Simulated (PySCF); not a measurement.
Gas-phase reaction: 4 C₃H₄ (allene) + 4 H₂O ⇌ C₆H₅OH (phenol) + 3 CH₃OCH₃

Energies from PySCF (xtb for GFN2), thermal terms from the rigid-rotor harmonic-oscillator model, ideal gas at 1 bar. The comparison is the NASA 1993 polynomial table, which mixes measured and estimated data. † marks an energy on the PBE0/def2-TZVP geometry and frequencies; other levels use their own. MP2 and CCSD(T) freeze the core. 6-31G* has spherical d functions here. All species are closed-shell singlets. B3LYP is the form with VWN-RPA correlation. MP2 isn't extrapolated to the basis-set limit. CCSD(T) isn't extrapolated to the basis-set limit. The table's entry may be an old estimate for C₆H₅OH (phenol) (not checked at source).

| level | ΔH°(298 K), kJ |
|---|---|
| table | -445.1 |
| B3LYP/6-31G* | -657.8 |
| CCSD(T)/def2-SVP† | ___ |
| GFN2-xTB | ___ |
| M06-2X/def2-TZVP† | ___ |
| MP2/def2-TZVPP† | -496.2 |
| PBE/def2-TZVP† | ___ |
| PBE0/def2-SVP† | -662.7 |
| ωB97M-V/def2-TZVP† | -494.1 |

**Question.** Complete the blanks.

**Answer.** 
- CCSD(T)/def2-SVP†, ΔH°(298 K), kJ: -555.3
- GFN2-xTB, ΔH°(298 K), kJ: -816.6
- M06-2X/def2-TZVP†, ΔH°(298 K), kJ: -508.1
- PBE/def2-TZVP†, ΔH°(298 K), kJ: -474.5
